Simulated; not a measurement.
A set of 12 reactions (isomerisation), with CCSD(T)/CBS values in kJ/mol:

| reaction | ΔE |
| --- | --- |
| `CCCCCCCCC` → `CCCCCC(C)(C)C` | -14.1 |
| `C[SiH2]C[SiH2]F` → `CC[SiH2][SiH2]F` | 75.8 |
| `C=CC[SiH2]Cl` → `C=C([SiH3])CCl` | 161.9 |
| `CCCCCCCCC` → `CC(C)CC(C)C(C)C` | -6.4 |
| `C[SiH2]C[SiH2]F` → `CC([SiH3])[SiH2]F` | 58.7 |
| `C=CC[SiH2]Cl` → `C[Si]1(Cl)CC1` | 0.5 |
| `OCCCCCO` → `CCOCOCC` | 36.8 |
| `C[SiH2]C[SiH2]F` → `CC[SiH](F)[SiH3]` | 65.7 |
| `CCCCCCCCC` → `CCC(C)(C)C(C)(C)C` | -6.3 |
| `C[SiH2]C[SiH2]F` → `C[SiH](C)[SiH2]F` | 24.2 |
| `FCOCC(F)F` → `COC(F)(F)CF` | -22.2 |
| `C=CC[SiH2]Cl` → `[SiH3]/C=C\CCl` | 164.6 |

Isolated molecules relaxed with PBE0-D4/def2-TZVP; ΔE leaves out vibrations. CBS: MP2 limit from def2 TZ/QZ plus the TZ coupled-cluster correction, frozen cores. Functionals use def2-TZVPP. B3LYP here is the variant with VWN-RPA as its local correlation; programs differ in this. Each species was taken in one conformer, which may not be the lowest.

(1) Give the mean, mean absolute and largest difference (level minus CCSD(T)/CBS, kJ/mol) for: PBE-D4, r2SCAN-D4, B3LYP-D4, ωB97X-V, B2PLYP, PBE, r2SCAN, PBE0, B3LYP, MP2/def2-TZVPP, SCS-MP2/def2-TZVPP, CCSD/def2-TZVPP, SCS-MP2/def2-QZVPP, HF/CBS(def2). (Best estimate.)

The largest T1 diagnostic in the set is 0.012, for `FCOCC(F)F` (customary mark 0.02).

CCSD(T)/CBS is a level of theory with its own doubt, and the functionals carry their triple-zeta basis error, so these figures describe this set and don't rank the functionals.

## Answers

(1) Computed: 
```csv
level,mean,mean absolute,largest
PBE-D4,-5.1,9.3,-16.0
r2SCAN-D4,-1.8,5.2,-14.7
B3LYP-D4,-1.0,6.5,-16.4
ωB97X-V,-2.1,4.6,-11.9
B2PLYP,2.0,4.7,18.9
PBE,-2.5,11.1,26.6
r2SCAN,-1.1,5.7,-14.6
PBE0,-0.3,8.5,24.8
B3LYP,3.2,9.8,37.4
MP2/def2-TZVPP,0.1,5.1,-11.7
SCS-MP2/def2-TZVPP,1.0,2.4,5.7
CCSD/def2-TZVPP,0.8,2.0,6.3
SCS-MP2/def2-QZVPP,1.9,2.1,5.8
HF/CBS(def2),10.1,13.1,50.1
```

Wall-clock times of runs on species here (12 to 29 atoms): PBE-D4/def2-TZVPP single point (17 runs), 1.6 to 13 s each on 2 to 5 threads, plus one NVIDIA H100 GPU for 7 of the runs; PBE0-D4/def2-TZVP vibrational analysis (6 runs), 1.7 to 6.3 min each on 4 threads. They ran on various AMD EPYC, Arm Neoverse and Intel Xeon processors. The hosts and some GPUs were shared with other jobs. The program was a development build.
